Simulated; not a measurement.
Reactions of C₂H₆BFS, SMILES `CB(S)CF`.

Calculated with an electronic-structure code (gas phase, PBE0-D4/def2-TZVP geometries, no zero-point term in ΔE). CCSD(T)/CBS is the MP2 limit (def2-TZVPP, def2-QZVPP) plus CCSD(T) − MP2 in def2-TZVPP, frozen cores. This one scheme is used for every species, atoms too. DFT in def2-TZVPP. No spin–orbit coupling; open shells (•) take unrestricted orbitals. Spin–orbit coupling would lower the free atoms: a little for B, C, F, S. def2 core potentials past Kr. For Br, In outer-core shells are correlated without core-valence functions, so the limit isn't a true one: a few kJ/mol of doubt a bond, and 10 to 20 or more in all where bonds break to atoms. Scalar relativity is left out up to krypton. Each species was taken in one conformer, which may not be the lowest. Close contacts that the SMILES don't draw, and that count in the energies: Al···F 1.96 Å in `FC[S][AlH][F]`; Cl···B 2.32 Å in `CB([SiH3])CCl`; S···B 2.17 Å in `CBC(F)S`.

| reaction | MP2/CBS(def2) (kJ/mol) | ωB97X-V (kJ/mol) | B2PLYP (kJ/mol) | r2SCAN-D4 (kJ/mol) |
| --- | --- | --- | --- | --- |
| `CB(S)CF` + `C=CCC[SiH3]` → `CB(S)C[SiH3]` + `C=CCCF` | -42 | -38 | -39 | -39 |
| `CB(S)CF` + `[F][AlH][SH]` → `FC[S][AlH][F]` + `CBS` | 28 | 30 | 32 | 31 |
| `CB(S)CF` + `[NH2][In]([OH])[Br]` → `CB(Br)CF` + `[NH2][In]([OH])[SH]` | 42 | 48 | 47 | 49 |
| `CB(S)CF` + `CB([SiH3])CCl` → `CB(S)CCl` + `CB([SiH3])CF` | -2 | -7 | -6 | -4 |
| `CB(S)CF` + `C=COC=C` → `C=COB(C)S` + `C=CCF` | -154 | -145 | -150 | -143 |
| `CB(S)CF` → `[CH]F` + `CBS` | 426 | 403 | 395 | 421 |
| `CB(S)CF` → `CBC(F)S` | 123 | 126 | 127 | 120 |
| `CB(S)CF` → B• + 2 C• + F• + 6 H• + S• | 4205 | 4161 | 4107 | 4179 |
| `CB(S)CF` → `FCCBS` | 32 | 32 | 31 | 37 |
| `CB(S)CF` + `N#CO` → `N#COCF` + `CBS` | 56 | 49 | 47 | 52 |

Give the CCSD(T)/CBS values in the same order. (An estimate is asked.)

The calculation gave: -40, 29, 44, -4, -152, 398, 125, 4137, 31, 53 kJ/mol.

Largest T1 diagnostic: 0.018, for `[CH]F`.

Wall-clock times of runs on species here (3 to 15 atoms): PBE0-D4/def2-TZVPP single point (21 runs), 0.71 to 10 s each on 2 to 4 threads; wB97X-V/def2-TZVPP single point (21 runs), 1.5 to 21 s each on 2 to 4 threads; PBE0-D4/def2-TZVP relaxation (21 runs), 6 s to 1.8 min each on 2 to 4 threads, plus one NVIDIA H100 GPU for one of the runs; CCSD(T)/def2-TZVPP single point (21 runs), 1.8 s to 15 min each on 2 to 4 threads, plus one NVIDIA H100 GPU for 3 of the runs. They ran on various AMD EPYC, Arm Neoverse and Intel Xeon processors (where recorded). Some hosts and some GPUs were shared with other jobs. The program was a development build.
